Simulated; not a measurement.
Consider the formal exchange of groups at the As–C bond: `OCC[AsH2]` + `F[B]([AlH2])[SiH3]` → `F[B]([SiH3])[AlH][AsH2]` + `CCO`.

Computed with an electronic-structure code on PBE0-D4/def2-TZVP structures; ΔE is electronic, products minus reactants. CBS: MP2 limit from def2 TZ/QZ plus the TZ coupled-cluster correction, frozen cores. Functionals use def2-TZVPP. For As outer-core shells are correlated without core-valence functions, which leaves a few kJ/mol of doubt a bond. Scalar relativity is left out up to krypton. One conformer a species, not always the lowest.

`OCC[AsH2]`:

```xyz
11

O     0.798    1.389   -0.246
C    -0.363    0.804    0.305
C    -0.703   -0.437   -0.484
As    0.601   -1.923   -0.407
H     1.048    2.143    0.292
H    -1.207    1.507    0.254
H    -0.211    0.542    1.362
H    -0.829   -0.182   -1.540
H    -1.655   -0.846   -0.135
H     0.682   -1.949    1.117
H     1.838   -1.048   -0.517
```

`F[B]([AlH2])[SiH3]`:

Cartesian coordinates in Å:
```
F -0.236 1.857 1.113
B -0.167 0.682 0.490
Al -1.536 -0.910 1.038
Si 1.248 0.447 -0.975
H -1.150 -1.958 2.173
H -2.911 -1.110 0.260
H 0.531 0.204 -2.262
H 2.196 1.581 -1.158
H 2.026 -0.792 -0.679
```

`F[B]([SiH3])[AlH][AsH2]`:

Cartesian coordinates in Å:
```
F 2.573 0.130 -0.316
B 1.311 0.241 0.089
Si 0.455 2.102 0.102
Al 0.165 -1.517 0.625
As -1.213 -2.613 -1.061
H -0.403 2.229 1.315
H -0.456 2.179 -1.079
H 1.400 3.252 0.053
H 0.158 -2.130 2.094
H -2.412 -2.592 -0.123
H -1.578 -1.280 -1.700
```

`CCO`:

Z-matrix (Å, degrees):
```
C
C 1 1.513
H 1 1.092 2 110.6
H 1 1.093 2 110.8 3 120.4
H 1 1.095 2 111.1 3 -120.1
O 2 1.413 1 112.9 3 56.8
H 2 1.099 1 110.2 3 -178.8
H 2 1.093 1 110.3 3 -60.9
H 6 0.961 2 108.2 1 58.8
```

```tsv
species	PBE energy (Eh)
`OCC[AsH2]`	-2391.03648
`F[B]([AlH2])[SiH3]`	-659.24110
`F[B]([SiH3])[AlH][AsH2]`	-2895.41188
`CCO`	-154.90823
```

Work out ΔE.

ΔE = (-2895.41188) + (-154.90823) − (-2391.03648) − (-659.24110) = -0.04253 Eh = -1.16 eV. CCSD(T)/CBS gives -1.07 eV.

Largest T1 diagnostic among the species: 0.015.

At CCSD(T), def2-SVP lies +0.03 eV from the extrapolated value and def2-TZVPP +0.03 eV. The D4 term adds +0.04 eV with B3LYP and +0.02 eV with PBE0; it sums over pairs of atoms, weighted by their polarisabilities, and B3LYP, whose exchange is more repulsive, gets the larger term. Leaving LDA and LC-ωPBE aside and taking each functional with its dispersion term where it has one, the values, not all of them listed here, spread over 0.18 eV, from r2SCAN0-D4 to B97M-V. LDA lies +0.04 eV from PBE without D4.

B3LYP here is the variant with VWN-RPA as its local correlation; programs differ in this.

Wall-clock times of runs on species here (9 to 11 atoms): PBE0-D4/def2-TZVPP single point (4 runs), 2.2 to 5.5 s each; LC-wPBE/def2-TZVPP single point (3 runs), 3.1 to 4.4 s each; r2SCAN0-D4/def2-TZVPP single point (4 runs), 3.4 to 9 s each; B97M-V/def2-TZVPP single point (4 runs), 5.5 to 16 s each; CCSD(T)/def2-TZVPP single point (4 runs), 30 s to 7.4 min each; PBE0-D4/def2-TZVP vibrational analysis (4 runs), 63 s to 5.1 min each. They ran on 2 to 4 threads of Arm Neoverse V1 (where recorded). Some hosts were shared, and the program was a development build.
